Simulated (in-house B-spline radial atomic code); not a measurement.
Radial electron density of Bk6+, [Rn] 5f5. Level of theory: scalar-relativistic (X2C) CAM-B3LYP, spin-polarised, spherical fractional occupations, Fermi nucleus of rms radius 5.81532 fm; calculated with an all-electron radial atomic-structure program (B-spline basis).

Caution: exact exchange at fractional occupations of open shells leaves self-interaction of up to several eV.

One-electron X2C: radii and densities carry no picture-change correction, so inner-shell <1/r> comes out high (for 1s by about 2 % at Z = 33, 5 % at 54, 10 % at 75, 30 % at 118) and <r> low.

Columns: r (bohr), 4πr²n(r) (electrons per bohr), bar.

```
0.000206    8.863 ##
0.000256    11.52 ###
0.000317    14.78 ###
0.000394    18.91 ####
0.000489    23.99 #####
0.000607    30.24 #######
0.000753    37.83 #########
0.000934    46.96 ###########
 0.00116    57.85 #############
 0.00144    70.45 ################
 0.00179    84.77 ###################
 0.00222    100.2 #######################
 0.00275      116 ##########################
 0.00341    131.1 ##############################
 0.00423    143.9 #################################
 0.00525    152.5 ###################################
 0.00652      155 ###################################
 0.00809    150.7 ##################################
    0.01    141.1 ################################
  0.0125    129.5 #############################
  0.0155    123.8 ############################
  0.0192    130.3 ##############################
  0.0238    150.7 ##################################
  0.0295    177.3 ########################################
  0.0366    193.6 ############################################
  0.0455    186.5 ##########################################
  0.0564    163.4 #####################################
    0.07    151.9 ###################################
  0.0869    168.9 ######################################
   0.108    188.1 ###########################################
   0.134    169.3 ######################################
   0.166    128.8 #############################
   0.206    119.9 ###########################
   0.256    137.7 ###############################
   0.317    124.1 ############################
   0.394    78.54 ##################
   0.488    51.25 ############
   0.606    46.31 ###########
   0.752     38.1 #########
   0.933    25.35 ######
    1.16    16.89 ####
    1.44    11.08 ###
    1.78    5.569 #
    2.21     1.75 
    2.75    0.306 
    3.41  0.02766 
    4.23 0.001039 
    5.25 1.358e-05
```

On this grid the curve has 4 maxima, near 0.00652, 0.0366, 0.108, 0.256 bohr.

The 6p up radial function P(r) = rR(r), positive near the nucleus:

```tsv
r (bohr)	P
0.000317	0.001097
0.000489	0.001916
0.000753	0.003367
0.00116	0.006001
0.00179	0.01086
0.00275	0.01965
0.00423	0.03548
0.00652	0.06285
0.01	0.1053
0.0155	0.162
0.0238	0.2049
0.0366	0.1701
0.0564	-0.01383
0.0869	-0.2492
0.134	-0.1556
0.206	0.3007
0.317	0.1948
0.488	-0.5041
0.752	-0.1288
1.16	0.8867
1.78	0.7948
2.75	0.2004
4.23	0.0115
```

Time and hardware: the run behind this needed 5.9 s of wall time on one thread (processor not recorded).
